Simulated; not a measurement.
Species: Dy IV. Configuration: [Xe] 4f7 6s2 (not the ground configuration).

All-electron calculation, scalar-relativistic Kohn-Sham, exchange-only B88, spin-unpolarised, spherical densities, finite nucleus; Fermi nuclear charge, rms radius 5.2218 fm. Program: a radial shooting solver on a logarithmic mesh with Libxc functionals.

Energy parts (eV):
total: -330635.10
kinetic: 356769.26
electron-nucleus: -805820.13
Hartree: 125438.68
exchange: -7022.91

Orbitals (lengths in bohr, moments of r in powers of bohr):
| orbital | occ. | eigenvalue (eV) | <r^2> |
|---|---|---|---|
| 1s | 2 | -53711.25 | 0.0006094 |
| 2s | 2 | -8991.987 | 0.009522 |
| 2p | 6 | -7985.832 | 0.007708 |
| 3s | 2 | -2047.888 | 0.06288 |
| 3p | 6 | -1738.974 | 0.06316 |
| 3d | 10 | -1341.241 | 0.05286 |
| 4s | 2 | -450.2643 | 0.3141 |
| 4p | 6 | -347.9641 | 0.3538 |
| 4d | 10 | -208.4977 | 0.4184 |
| 4f | 7 | -55.3946 | 0.6661 |
| 5s | 2 | -91.6704 | 1.681 |
| 5p | 6 | -64.9354 | 2.191 |
| 5d | 0 | -32.1062 | 4.017 |
| 6s | 2 | -26.9874 | 8.838 |
| 6p | 0 | -20.5526 | 12.19 |

The highest occupied level is 6s at -26.987 eV. The configuration is held as typed, so some empty levels lie below it. The electron density at the nucleus is 7.782e+05 e/bohr^3 (large components only).

The run behind this needed 0.15 s on one thread (processor not recorded).
